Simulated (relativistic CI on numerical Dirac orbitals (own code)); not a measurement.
## Radial parameters of Po XXVII

Calculated at this level of theory: Dirac-Coulomb-Breit CI, separate exchange-only KLI orbitals for each configuration, model QED, unscaled Slater integrals (own radial code, finite nucleus).

Slater integrals F^k, G^k are unscaled and averaged over j, outside the closed core [Ar] 3d10; ζ comes from projecting the Hamiltonian with its Breit term on Σ l·s of the shell.

- 4s2 4p6 4d10 4f12: F^2(4f,4f) = 260870, F^4(4f,4f) = 168820, F^6(4f,4f) = 123050, ζ(4f) = 14508 cm⁻¹; <r>(4f) = 0.3953, <r^2>(4f) = 0.1812 (bohr units).
- 4s2 4p6 4d10 4f11 5s: F^2(4f,4f) = 263530, F^4(4f,4f) = 170660, F^6(4f,4f) = 124430, ζ(4f) = 14830, G^3(4f,5s) = 39413 cm⁻¹; <r>(4f) = 0.392, <r^2>(4f) = 0.1781, <r>(5s) = 0.7048, <r^2>(5s) = 0.5533 (bohr units).
- 4s2 4p6 4d10 4f10 5s2: F^2(4f,4f) = 266360, F^4(4f,4f) = 172620, F^6(4f,4f) = 125900, ζ(4f) = 15155 cm⁻¹; <r>(4f) = 0.3886, <r^2>(4f) = 0.1748 (bohr units).

Averages of the first 10 configurations, taken without configuration mixing, which lowers the lowest level and can move excited configurations by several eV; other configurations of the list can lie among them:

```json
{"Configuration": "4s2 4p6 4d10 4f12", "Parity": "even", "States": "91", "Average energy above the lowest level (eV)": "8.4"}
{"Configuration": "4s2 4p6 4d10 4f11 5s", "Parity": "odd", "States": "728", "Average energy above the lowest level (eV)": "104.0"}
{"Configuration": "4s2 4p6 4d10 4f10 5s2", "Parity": "even", "States": "1001", "Average energy above the lowest level (eV)": "210.1"}
{"Configuration": "4s2 4p6 4d9 4f13", "Parity": "odd", "States": "140", "Average energy above the lowest level (eV)": "310.9"}
{"Configuration": "4s2 4p6 4d10 4f11 5p", "Parity": "even", "States": "2184", "Average energy above the lowest level (eV)": "186.8"}
{"Configuration": "4s2 4p6 4d10 4f10 5s 5p", "Parity": "odd", "States": "12012", "Average energy above the lowest level (eV)": "289.9"}
{"Configuration": "4s2 4p6 4d8 4f14", "Parity": "even", "States": "45", "Average energy above the lowest level (eV)": "615.9"}
{"Configuration": "4s2 4p5 4d10 4f13", "Parity": "even", "States": "84", "Average energy above the lowest level (eV)": "596.1"}
{"Configuration": "4s2 4p6 4d9 4f12 5s", "Parity": "even", "States": "1820", "Average energy above the lowest level (eV)": "404.9"}
{"Configuration": "4s2 4p6 4d10 4f11 5f", "Parity": "even", "States": "5096", "Average energy above the lowest level (eV)": "399.4"}
```

The calculation behind this took 4.9 s on one thread (processor not recorded).
